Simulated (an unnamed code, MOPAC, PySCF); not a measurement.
Singlet and triplet states: Al-XY, Y = chloro. All species are isolated molecules in the gas phase. Strings in code marks are SMILES.

Quantity: adiabatic spin-state energy, in eV. Some species have an unstable restricted or a spin-contaminated DFT solution; their geometries come from it. Coupled cluster starts from unrestricted HF for open shells and from restricted HF for singlets. Semi-empirical values (MOPAC) are differences of heats of formation. Levels without diffuse functions put anions too high.

Level 1: frozen-core CCSD(T)/aug-cc-pVDZ // PBE0-D3(BJ)/def2-TZVPD (unnamed code)
Level 2: PBE/6-31G* // PBE0-D3(BJ)/def2-TZVPD (PySCF)
Level 3: HF/STO-3G // PBE0-D3(BJ)/def2-TZVPD (PySCF)
Level 4: PM3 // PBE0-D3(BJ)/def2-TZVPD (MOPAC)

```
species                                                    level 1  level 2  level 3  level 4
---------------------------------------------------------  -------  -------  -------  -------
`[OH][Al-][Cl]`: multiplicity 3 minus multiplicity 1          2.00     1.98     3.11    -1.55
`[SH][Al-][Cl]`: multiplicity 3 minus multiplicity 1          1.75     1.64     2.46    -0.79
`[SiH3][Al-][Cl]`: multiplicity 3 minus multiplicity 1        1.05     0.95     2.08    -0.49
`O=[CH][Al-][Cl]`: multiplicity 3 minus multiplicity 1        0.96     0.50     1.71    -0.65
`[AlH-][Cl]`: multiplicity 3 minus multiplicity 1             1.12     1.04     2.20   -0.411
`[C-]#[N+][Al-][Cl]`: multiplicity 3 minus multiplicity 1     1.77     1.62     2.62    -1.04
`[NH2][Al-][Cl]`: multiplicity 3 minus multiplicity 1         1.86     1.78     2.84    -1.52
`[Cl][Al-][Cl]`: multiplicity 3 minus multiplicity 1          1.94     1.88     2.90    -0.69
`N#[C][Al-][Cl]`: multiplicity 3 minus multiplicity 1         1.46     1.25     2.26    -1.13
```
